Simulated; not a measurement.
Compare A (`CN[SiH](N)N`) with its isomer B (`NCN[SiH2]N`).

Computed with an electronic-structure code on PBE0-D4/def2-TZVP structures; ΔE is electronic, products minus reactants. CBS: MP2 limit from def2 TZ/QZ plus the TZ coupled-cluster correction, frozen cores. DFT in def2-TZVPP. B3LYP here is the variant with VWN-RPA as its local correlation; programs differ in this. Each species was taken in one conformer, which may not be the lowest.

(1) Which isomer does CCSD(T)/CBS put lower? Give the gap. (Best estimate.)

(2) Give E(B) − E(A) in kJ/mol with PBE0-D4, PBE-D4, B3LYP-D4, HF/def2-TZVPP, CCSD/def2-TZVPP, B3LYP, ωB97M-V. (Estimate.)

Largest T1 diagnostic: 0.010.

## Answers

(1) The program gave: A, by 126.9 kJ/mol.

(2) The program gave: PBE0-D4 121.1, PBE-D4 116.9, B3LYP-D4 124.5, HF/def2-TZVPP 124.2, CCSD/def2-TZVPP 124.9, B3LYP 121.3, ωB97M-V 125.9. None reverses the order clearly.

The D4 term adds +3.2 kJ/mol with B3LYP and +1.7 kJ/mol with PBE0; it sums over pairs of atoms, weighted by their polarisabilities, and B3LYP, whose exchange is more repulsive, gets the larger term. From PBE to PBE0 (25 % exact exchange), in def2-TZVPP and without D4, E(B) − E(A) moves by +4.5 kJ/mol.

Wall-clock times of runs on species here (14 atoms): PBE-D4/def2-TZVPP single point (2 runs), 2.6 to 3 s each; CCSD(T)/def2-TZVPP single point (2 runs), 4.5 to 4.9 min each. They ran on 4 threads of Arm Neoverse V1 or Arm Neoverse V2. The hosts were shared, so the times are rough. The program was a development build.
